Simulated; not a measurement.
`[BH2][GeH2][CH2][SiH3]` + `O[CH2][GaH2]` → `[OH][GeH2][CH2][SiH3]` + `B[CH2][GaH2]`  (redistribution)

Program: an electronic-structure code. Geometries: PBE0-D4/def2-TZVP. ΔE: electronic, gas phase. CCSD(T)/CBS is the MP2 limit (def2-TZVPP, def2-QZVPP) plus CCSD(T) − MP2 in def2-TZVPP, frozen cores. Functionals use def2-TZVPP. B3LYP here is the variant with VWN-RPA as its local correlation; programs differ in this. For Ga, Ge outer-core shells are correlated without core-valence functions, which leaves a few kJ/mol of doubt a bond. Scalar relativity is left out up to krypton. Each species was taken in one conformer, which may not be the lowest.

`[BH2][GeH2][CH2][SiH3]`:

Z-matrix (Å, degrees):
```
Ge
C 1 1.968
B 1 2.058 2 112.9
H 1 1.549 2 108.9 3 118.8
H 1 1.543 2 108.7 3 -125.5
Si 2 1.866 1 112.2 3 65.5
H 2 1.093 1 109.3 3 -172.1
H 2 1.094 1 107.8 3 -55.4
H 3 1.195 1 120.9 2 22.0
H 3 1.194 1 121.0 2 -160.4
H 6 1.489 2 112.4 1 -173.9
H 6 1.491 2 109.7 1 -53.6
H 6 1.488 2 110.3 1 65.0
```

`O[CH2][GaH2]`:

```xyz
8

O    -1.421    0.335   -0.064
C    -0.044    0.703    0.056
Ga    0.809   -1.097   -0.042
H    -1.968    1.124   -0.027
H     0.152    1.214    1.006
H     0.266    1.365   -0.761
H     1.015   -1.937    1.270
H     1.190   -1.707   -1.439
```

`[OH][GeH2][CH2][SiH3]`:

Cartesian coordinates in Å:
```
O 1.859 -1.282 -0.628
Ge 0.664 -0.181 -1.365
C -0.947 -0.150 -0.257
Si -0.665 0.573 1.441
H 2.148 -0.987 0.238
H 0.408 -0.792 -2.749
H 1.261 1.238 -1.479
H -1.304 -1.180 -0.173
H -1.718 0.426 -0.777
H -0.335 2.020 1.330
H 0.485 -0.106 2.102
H -1.856 0.421 2.318
```

`B[CH2][GaH2]`:

```xyz
9

B    -1.271    0.450   -0.315
C    -0.173    0.369    0.723
Ga    1.235   -0.682   -0.255
H    -1.248    1.297   -1.165
H    -2.133   -0.383   -0.365
H     0.371    1.298    0.921
H    -0.366   -0.212    1.625
H     2.111    0.034   -1.338
H     1.475   -2.172    0.170
```

Problem. Is it downhill or uphill in electronic energy at CCSD(T)/CBS, and by how much? (An estimate is asked.)

Solution. The calculation gave: Downhill: ΔE = -200.6 kJ/mol.

Problem. What do these levels give: r2SCAN-D4, ωB97X-V, B3LYP, HF/def2-TZVPP, CCSD(T)/def2-TZVPP, MP2/def2-QZVPP? (Estimate.)

Solution. The program gave: r2SCAN-D4 -205.4, ωB97X-V -194.7, B3LYP -196.2, HF/def2-TZVPP -196.7, CCSD(T)/def2-TZVPP -201.1, MP2/def2-QZVPP -214.5 kJ/mol.

Largest T1 diagnostic among the species: 0.012.

In def2-TZVPP, CCSD(T) changes the Hartree–Fock value by −4.3 kJ/mol (the triples alone add −2.6 kJ/mol) and MP2 changes it by −17.5 kJ/mol.

Wall-clock times of runs on species here (8 to 13 atoms): PBE0-D4/def2-TZVPP single point (4 runs), 1.4 to 3.3 s each on 2 to 4 threads; r2SCAN-D4/def2-TZVPP single point (4 runs), 1.8 to 5.5 s each on 2 to 4 threads; wB97X-V/def2-TZVPP single point (4 runs), 3.2 to 9 s each on 2 to 4 threads; PBE0-D4/def2-TZVP relaxation (4 runs), 14 to 59 s each on 2 to 4 threads; CCSD(T)/def2-TZVPP single point (4 runs), 33 s to 3.5 min each on 2 to 4 threads; PBE0-D4/def2-TZVP vibrational analysis (2 runs), 64 to 85 s each on 2 threads. They ran on various AMD EPYC, Arm Neoverse and Intel Xeon processors. The hosts were shared with other jobs. The program was a development build.
